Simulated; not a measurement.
Lv, configuration [Rn] 5f14 6d10 7s2 7p4 (a chosen configuration; the ground configuration is not known).

All-electron calculation, Dirac Kohn-Sham, PBE, spin-unpolarised, spherical densities, point nucleus; open shells are shared between the two j in proportion to 2j + 1. Program: a radial shooting solver on a logarithmic mesh with Libxc functionals.

Energy parts (hartree):
total: -52515.4466
kinetic: 81601.6313
electron-nucleus: -151721.5314
Hartree: 18367.1790
exchange-correlation: -762.7255

Orbitals (lengths in bohr, moments of r in powers of bohr):
\begin{tabular}{lrrr}
orbital & occ. & eigenvalue (hartree) & <r^2> \\ \hline
1s1/2 & 2 & -7849.075 & 0.0001205 \\
2s1/2 & 2 & -1625.874 & 0.001705 \\
2p1/2 & 2 & -1574.262 & 0.001087 \\
2p3/2 & 4 & -1079.964 & 0.002243 \\
3s1/2 & 2 & -439.0299 & 0.01145 \\
3p1/2 & 2 & -416.7316 & 0.01001 \\
3p3/2 & 4 & -296.2636 & 0.01604 \\
3d3/2 & 4 & -266.5300 & 0.01168 \\
3d5/2 & 6 & -247.2040 & 0.01318 \\
4s1/2 & 2 & -127.9080 & 0.05162 \\
4p1/2 & 2 & -117.4707 & 0.05016 \\
4p3/2 & 4 & -82.72512 & 0.07415 \\
4d3/2 & 4 & -68.13968 & 0.06991 \\
4d5/2 & 6 & -62.83626 & 0.07651 \\
4f5/2 & 6 & -43.75182 & 0.06467 \\
4f7/2 & 8 & -42.17332 & 0.06754 \\
5s1/2 & 2 & -34.62607 & 0.1974 \\
5p1/2 & 2 & -30.00064 & 0.2047 \\
5p3/2 & 4 & -19.79425 & 0.2975 \\
5d3/2 & 4 & -13.54416 & 0.3301 \\
5d5/2 & 6 & -12.15775 & 0.3611 \\
6s1/2 & 2 & -7.04089 & 0.7828 \\
6p1/2 & 2 & -5.31693 & 0.8830 \\
5f5/2 & 6 & -4.69709 & 0.4660 \\
5f7/2 & 8 & -4.38436 & 0.4880 \\
6p3/2 & 4 & -2.98595 & 1.374 \\
6d3/2 & 4 & -1.06359 & 2.110 \\
6d5/2 & 6 & -0.85964 & 2.417 \\
7s1/2 & 2 & -0.78971 & 4.273 \\
7p1/2 & 1.33333 & -0.38672 & 6.216 \\
7p3/2 & 2.66667 & -0.14808 & 13.12 \\
\end{tabular}

The highest occupied level is 7p3/2 at -4.029 eV. The density falls to 0.001 e/bohr^3 at r = 4.94 bohr.

The calculation behind this took 0.25 s on one thread (processor not recorded).
